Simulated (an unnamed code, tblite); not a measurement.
Cost and result up the ladder for [Cu(dth)(H2O)2]2+ (C₄H₁₄CuO₂S₂²⁺) (23 atoms). The state is a doublet with charge 2. Geometry: PBE-D4/def2-SVP.

```xyz
23

Cu   -0.7369   -0.9222   -0.3192
S    -1.0073    1.0596    0.8940
C    -0.8368    0.4902    2.6148
C     0.5710    1.9462    0.5569
C     1.7735    1.0248    0.4690
S     1.5181   -0.4072   -0.6601
C     1.5038    0.3373   -2.3215
H    -0.9259    1.3789    3.2726
H    -1.6906   -0.1885    2.8021
H     0.1203   -0.0335    2.7988
H     0.6966    2.7078    1.3563
H     0.3782    2.4999   -0.3848
H     2.0379    0.5627    1.4422
H     2.6778    1.5649    0.1149
H     0.8217    1.2053   -2.3951
H     1.1871   -0.4634   -3.0165
H     2.5436    0.6388   -2.5627
O    -0.5581   -2.4892   -1.6211
H     0.1188   -3.1964   -1.5827
H    -1.2611   -2.8082   -2.2240
O    -2.6099   -1.5033    0.2468
H    -2.8940   -2.4347    0.3539
H    -3.4277   -0.9699    0.1651
```

The unnamed code on 4 threads of Intel Xeon Platinum 8488C on a shared host; xTB runs through tblite. Times are rough, summed over both states, and most runs start from the orbitals of an earlier one. PBE0-D4/def2-TZVP serves as the yardstick here, not as an exact answer. The other state is a singlet, and no other spin of it was run.

The xTB rows come from tblite.

Raw xTB energies of ions are shifted by several eV, and xTB has no spin-polarisation term.

```csv
level,functions,wall time
GFN2-xTB,65,-
GFN1-xTB,79,-
PBE-D4/def2-TZVP (with forces),389,22 s
r2SCAN-D4/def2-TZVP,389,39 s
PBE0-D4/def2-TZVP (with forces),389,73 s
```

Estimate what each level gives for the vertical IE (eV).


| level | vertical IE (eV) | difference from PBE0-D4/def2-TZVP (eV) |
| --- | --- | --- |
| GFN2-xTB | 20.25 | 3.26 |
| GFN1-xTB | 21.06 | 4.07 |
| PBE-D4/def2-TZVP (with forces) | 16.35 | -0.64 |
| r2SCAN-D4/def2-TZVP | 16.57 | -0.42 |
| PBE0-D4/def2-TZVP (with forces) | 16.99 | 0.00 |
